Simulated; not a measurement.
Reactions of `F[SiH2]S[SiH2]Cl`.

Gas-phase electronic energies from the program, PBE0-D4/def2-TZVP geometries. CBS: MP2 limit from def2 TZ/QZ plus the TZ coupled-cluster correction, frozen cores. This one scheme is used for every species, atoms too. DFT in def2-TZVPP. Open shells (•) are unrestricted, without spin–orbit coupling. Spin–orbit coupling would lower the free atoms: a little for F. def2 core potentials past Kr. Bonds to Ge, Ti, Y are less sure, by a few kJ/mol each and by 10 to 20 or more in all where they break to atoms, as the def2 sets lack core-valence functions. Scalar relativity is left out up to krypton. Each species was taken in one conformer, which may not be the lowest.

| reaction | PBE-D4 (kJ/mol) |
| --- | --- |
| `F[SiH2]S[SiH2]Cl` → F• + `[SiH2]S[SiH2]Cl`• | 632 |
| `F[SiH2]S[SiH2]Cl` + `[OH][GeH3]` → `F[SiH2][O][GeH3]` + `S[SiH2]Cl` | -44 |
| `F[SiH2]S[SiH2]Cl` + CH₄ → `C[SiH2]S[SiH2]F` + HCl | 95 |
| `F[SiH2]S[SiH2]Cl` + `CC[O][Ti]([Cl])([O]CC)[O]CC` → `Cl[SiH2]S[SiH2]Cl` + `CC[O][Ti]([F])([O]CC)[O]CC` | 21 |
| `F[SiH2]S[SiH2]Cl` + `[CH3][Y]([OH])[OH]` → `C[SiH2]S[SiH2]Cl` + `[OH][Y]([OH])[F]` | -128 |
| `F[SiH2]S[SiH2]Cl` + `C=C[SiH](N)CC` → `C=C[SiH](F)S[SiH2]Cl` + `CC[SiH2]N` | -9 |
| `F[SiH2]S[SiH2]Cl` + `C[SiH2]C#N` → `N#C[SiH2]Cl` + `C[SiH2]S[SiH2]F` | 11 |
| `F[SiH2]S[SiH2]Cl` + `C[SiH2]B(C)C` → `C[SiH2]S[SiH2]F` + `CB(C)[SiH2]Cl` | -13 |
| `F[SiH2]S[SiH2]Cl` + `CB(C)S` → `CB(C)[SiH2]Cl` + `F[SiH2]SS` | 206 |
| `F[SiH2]S[SiH2]Cl` + CH₃OH → `CO[SiH2]S[SiH2]F` + HCl | 8 |

(1) Give the CCSD(T)/CBS values in the same order. (An estimate is asked.)

Largest T1 diagnostic: 0.020, for `CC[O][Ti]([Cl])([O]CC)[O]CC`.

## Answers

(1) The calculation gave: 651, -61, 97, 37, -117, -7, 10, -13, 220, 1 kJ/mol.

Wall times of runs on species here (2 to 26 atoms): PBE-D4/def2-TZVPP single point (25 runs), 0.25 to 7 s each on 2 to 11 threads, plus one NVIDIA H100 GPU for 5 of the runs; PBE0-D4/def2-TZVP vibrational analysis (15 runs), 1.5 s to 2.8 min each on 2 to 4 threads. They ran on various AMD EPYC, Arm Neoverse and Intel Xeon processors (where recorded). Some hosts and some GPUs were shared, so the times are rough. The program was a development build.
